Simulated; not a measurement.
These are PBE-D3(BJ)/def2-SVP values and carry that method's errors. All species are isolated molecules in the gas phase. One relaxed conformer stands for a flexible species; it need not be the lowest.  In the def2 sets, heavy atoms carry core potentials.

Reference species: football cage [(HSn)11(allylSn)O14(OH)6]2+, five-coordinate site (charge +2, multiplicity 1).

```
Property                                    Value
--------------------------------------  ---------
vertical electron affinity (Delta-SCF)    6.75 eV
HOMO                                    -10.82 eV
LUMO                                     -8.19 eV
HOMO–LUMO gap                             2.63 eV
```

Changed species: football cage [(HSn)11(benzylSn)O14(OH)6]2+, five-coordinate site (Y = benzyl; the reference has Y = allyl).

### Question
What does the change do to the vertical electron affinity (Delta-SCF), HOMO, LUMO and HOMO–LUMO gap?

### Answer
the vertical electron affinity (Delta-SCF) falls by 0.03 eV, to 6.72 eV; the HOMO increases by 0.06 eV, to -10.76 eV; the LUMO increases by 0.04 eV, to -8.15 eV; the HOMO–LUMO gap falls by 0.02 eV, to 2.61 eV.
